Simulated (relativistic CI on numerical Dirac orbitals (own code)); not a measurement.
## Lv57+: computed level list

Calculated at this level of theory: Dirac-Coulomb-Breit CI, separate exchange-only KLI orbitals for each configuration, model QED, unscaled Slater integrals (own radial code, finite nucleus).

Configurations in the expansion (outside the closed core [Ar] 3d10): 4s2 4p6 4d10 4f13, 4s2 4p6 4d9 4f14, 4s2 4p6 4d10 4f12 5s, 4s2 4p6 4d10 4f11 5s2, 4s2 4p5 4d10 4f14, 4s2 4p6 4d10 4f12 5p, 4s2 4p6 4d10 4f11 5s 5p, 4s2 4p6 4d9 4f13 5s, 4s2 4p6 4d9 4f12 5s2, 4s2 4p6 4d10 4f12 5d, 4s2 4p6 4d8 4f14 5s, 4s2 4p6 4d10 4f11 5s 5d, 4s2 4p6 4d10 4f11 5p2, 4s 4p6 4d10 4f14, 4s2 4p6 4d9 4f12 5s 5p, 4s2 4p6 4d9 4f13 5p, 4s2 4p6 4d10 4f12 5f, 4s2 4p6 4d8 4f14 5p, 4s2 4p6 4d10 4f11 5p 5d, 4s2 4p6 4d8 4f13 5s2, 4s2 4p6 4d10 4f12 6s, 4s2 4p6 4d10 4f12 5g, 4s2 4p6 4d9 4f12 5p2, 4s2 4p5 4d10 4f12 5s2, 4s2 4p6 4d8 4f14 5d, 4s2 4p6 4d9 4f13 5d, 4s2 4p6 4d10 4f11 5d2, 4s2 4p6 4d10 4f12 6p, 4s2 4p5 4d9 4f14 5s, 4s2 4p5 4d10 4f13 5s, 4s2 4p6 4d10 4f12 6d, 4s2 4p6 4d9 4f13 6s, 4s2 4p6 4d10 4f12 7s, 4p6 4d10 4f14 5s. Levels of other configurations are missing.

The lowest level is 4s2 4p6 4d10 4f13 2F°_7/2, with 100 % of that term; Hund's rules for 4s2 4p6 4d10 4f13 give 2F° with J = 7/2, in agreement.

```
No.          Configuration  Term     J   E (eV)    %           Next component (%)  Landé g  Lifetime (s)
  1      4s2 4p6 4d10 4f13   2F°   7/2    0.000  100                                 1.132              
  2      4s2 4p6 4d10 4f13   2F°   5/2   46.461  100                                 0.846      1.25e-06
  3   4s2 4p6 4d10 4f12 5s    4H  13/2  461.276   92                         8 2I    1.208              
  4   4s2 4p6 4d10 4f12 5s    2H  11/2  463.735   62                        29 4H    1.077              
  5   4s2 4p6 4d10 4f12 5s    4F   9/2  463.855   61                        35 2G    1.232      5.19e-08
  6   4s2 4p6 4d10 4f12 5s    2F   7/2  465.455   42                        38 2G    1.033      1.43e-08
  7   4s2 4p6 4d10 4f12 5s    2D   5/2  473.228   52                        32 4P    1.278      2.12e-08
  8   4s2 4p6 4d10 4f12 5s    2D   3/2  473.849   53                        23 2P    0.893      1.04e-07
  9   4s2 4p6 4d10 4f12 5s    2S   1/2  488.059   46                        38 4P    2.041              
 10   4s2 4p6 4d10 4f12 5s    4H  11/2  507.674   70                        30 2H    1.109      8.07e-07
 11   4s2 4p6 4d10 4f12 5s    4H   9/2  507.735   72                        21 2H    0.963      8.09e-07
 12   4s2 4p6 4d10 4f12 5s    4F   7/2  510.114   63                        22 2G    1.068      6.73e-08
 13   4s2 4p6 4d10 4f12 5s    2G   9/2  510.829   38                        32 4F    1.111      8.90e-07
 14   4s2 4p6 4d10 4f12 5s    4F   5/2  511.786   65                        33 2F    0.969      6.19e-08
 15   4s2 4p6 4d10 4f12 5s    2F   7/2  512.191   55                        19 4F    1.060      2.91e-08
 16   4s2 4p6 4d10 4f12 5s    4P   5/2  519.127   55                        31 2F    1.291      5.85e-08
 17   4s2 4p6 4d10 4f12 5s    4F   3/2  519.696   36                        32 2P    1.077      1.83e-07
 18   4s2 4p6 4d10 4f12 5s    2I  13/2  520.625   92                         8 4H    1.079              
 19   4s2 4p6 4d10 4f12 5s    2I  11/2  520.867   91                         8 2H    0.928              
 20   4s2 4p6 4d10 4f12 5s    4P   3/2  524.283   65                        33 2P    1.561              
 21   4s2 4p6 4d10 4f12 5s    2P   1/2  525.962   68                        32 4P    1.304              
 22   4s2 4p6 4d10 4f12 5s    4H   7/2  554.972   70                        26 2G    0.730      3.64e-08
 23   4s2 4p6 4d10 4f12 5s    2H   9/2  556.590   47                        26 4H    0.975      3.09e-07
 24   4s2 4p6 4d10 4f12 5s    4F   3/2  562.928   44                        43 2D    0.693      3.00e-07
 25       4s2 4p6 4d9 4f14    2D   5/2  563.078   97    1 4s2 4p6 4d10 4f12 5s 2D    1.186      2.13e-13
 26   4s2 4p6 4d10 4f12 5s    2D   5/2  563.529   40                        27 2F    1.108      8.17e-12
 27   4s2 4p6 4d10 4f12 5s    2S   1/2  581.407   53                        29 4P    1.962      4.22e-07
 28   4s2 4p6 4d10 4f12 5p   4G°  11/2  583.877   55                       23 2H°    1.180      1.11e-11
 29   4s2 4p6 4d10 4f12 5p   2I°  13/2  585.394   43                       26 4I°    1.104      1.07e-11
 30   4s2 4p6 4d10 4f12 5p   2F°   7/2  586.335   32                       32 4D°    1.185      1.10e-11
 31   4s2 4p6 4d10 4f12 5p   2G°   9/2  587.394   36                       27 2H°    1.080      1.07e-11
 32   4s2 4p6 4d10 4f12 5p   2D°   3/2  595.472   35                       30 2P°    1.172      1.09e-11
 33   4s2 4p6 4d10 4f12 5p   2F°   5/2  596.065   45                       26 2D°    1.004      1.07e-11
 34   4s2 4p6 4d10 4f12 5p   2P°   1/2  610.386   58                       30 4D°    0.658      1.08e-11
 35   4s2 4p6 4d10 4f12 5p   4I°  11/2  630.165   52                       20 2I°    0.988      1.07e-11
 36   4s2 4p6 4d10 4f12 5p   4H°   9/2  630.482   32                       31 4G°    1.038      1.08e-11
 37   4s2 4p6 4d10 4f12 5p   4G°   7/2  632.664   30                       26 2G°    1.027      1.09e-11
 38   4s2 4p6 4d10 4f12 5p   2H°   9/2  633.837   35                       27 2G°    1.009      1.05e-11
 39   4s2 4p6 4d10 4f12 5p   4F°   5/2  634.006   39                       27 4D°    1.113      1.08e-11
 40   4s2 4p6 4d10 4f12 5p   2F°   7/2  635.424   32                       29 4G°    1.060      1.03e-11
 41   4s2 4p6 4d10 4f12 5p   4P°   3/2  641.331   25                       22 2D°    1.204      1.09e-11
 42   4s2 4p6 4d10 4f12 5p   2D°   5/2  642.645   28                       24 4D°    1.068      1.05e-11
 43   4s2 4p6 4d10 4f12 5p   2K°  13/2  642.953   66                       29 2I°    0.975      1.07e-11
 44   4s2 4p6 4d10 4f12 5p   2H°  11/2  644.065   59                       34 2I°    1.033      1.06e-11
 45   4s2 4p6 4d10 4f12 5p   4P°   1/2  645.895   51                       28 4D°    1.778      1.10e-11
 46   4s2 4p6 4d10 4f12 5p   4D°   3/2  648.386   46                       30 2P°    1.256      1.04e-11
 47   4s2 4p6 4d10 4f12 5p   4I°   9/2  677.594   51                       35 2H°    0.830      1.08e-11
 48   4s2 4p6 4d10 4f12 5p   2G°   7/2  680.863   42                       28 4H°    0.876      1.01e-11
 49   4s2 4p6 4d10 4f12 5p   2F°   5/2  685.758   44                       33 4G°    0.849      1.06e-11
 50   4s2 4p6 4d10 4f12 5p   2D°   3/2  687.577   42                       22 2P°    0.940      1.02e-11
 51   4s2 4p6 4d10 4f12 5p   2P°   1/2  704.592   64                       26 4D°    0.655      1.05e-11
 52       4s2 4p6 4d9 4f14    2D   3/2  718.076  100                                 0.786      1.27e-13
 53  4s2 4p6 4d10 4f11 5s2   4I°  15/2  938.036   72                       25 2K°    1.150      1.29e-07
 54  4s2 4p6 4d10 4f11 5s2   2G°   9/2  944.254   47                       33 4F°    1.137      2.87e-08
 55  4s2 4p6 4d10 4f11 5s2   2H°  11/2  947.111   50                       39 4G°    1.133      3.84e-08
 56  4s2 4p6 4d10 4f11 5s2   2P°   3/2  948.431   39                       38 2D°    1.156      7.45e-09
 57   4s2 4p6 4d10 4f12 5p   2G°   9/2  952.756   60                       23 4G°    1.096      2.34e-13
 58   4s2 4p6 4d10 4f12 5p   4I°  15/2  952.773   91                        9 2K°    1.179      1.66e-13
 59   4s2 4p6 4d10 4f12 5p   4G°  11/2  953.726   44                       44 2H°    1.159      1.94e-13
 60   4s2 4p6 4d10 4f12 5p   2G°   9/2  955.968   44                       39 4F°    1.168      1.96e-13
 61   4s2 4p6 4d10 4f12 5p   2F°   7/2  956.206   47                       24 4D°    1.143      2.12e-13
 62   4s2 4p6 4d10 4f12 5p   2D°   5/2  956.727   28                       26 2F°    1.073      3.13e-13
 63  4s2 4p6 4d10 4f11 5s2   2D°   5/2  956.844   40  13 4s2 4p6 4d10 4f12 5p 2D°    1.114      6.85e-13
 64   4s2 4p6 4d10 4f12 5p   4H°  13/2  956.959   63                       31 2I°    1.163      1.76e-13
 65   4s2 4p6 4d10 4f12 5p   4G°  11/2  959.252   49                       41 2H°    1.164      1.69e-13
 66  4s2 4p6 4d10 4f11 5s2   2F°   7/2  961.572   51                       19 4D°    1.142      8.73e-09
 67   4s2 4p6 4d10 4f12 5p   2D°   5/2  963.295   50                       18 2F°    1.181      2.05e-13
 68   4s2 4p6 4d10 4f12 5p   2P°   3/2  965.148   46                       26 2D°    1.147      2.10e-13
 69   4s2 4p6 4d10 4f12 5p   2F°   7/2  968.182   50                       30 4D°    1.184      1.66e-13
 70   4s2 4p6 4d10 4f12 5p   2P°   1/2  968.523   60                       18 4D°    0.820      1.87e-13
```

Energies count from the lowest computed level; ° marks odd parity; lifetimes are radiative, by E1, M1, E2, M2 decay to levels of this space only; some are left blank where a channel outside the calculation adds to the decay or the decay crosses a small, uncertain gap.

The mean weight of the leading LS term, summed over parents, in these 70 levels is 54 %, and that of the leading jj configuration (from the same eigenvectors) 98 %, so jj coupling describes them better and the LS labels are nominal.

At this charge energies of transitions that change n are usually good to better than 1 %, and those within a shell (Δn = 0) to a few per cent.

LS names give the leading component of a level, which can be under half, so a name can repeat, a term be missing and a line seem to break the LS rules.

The calculation behind this took 9.8 s of wall time on one thread (processor not recorded).
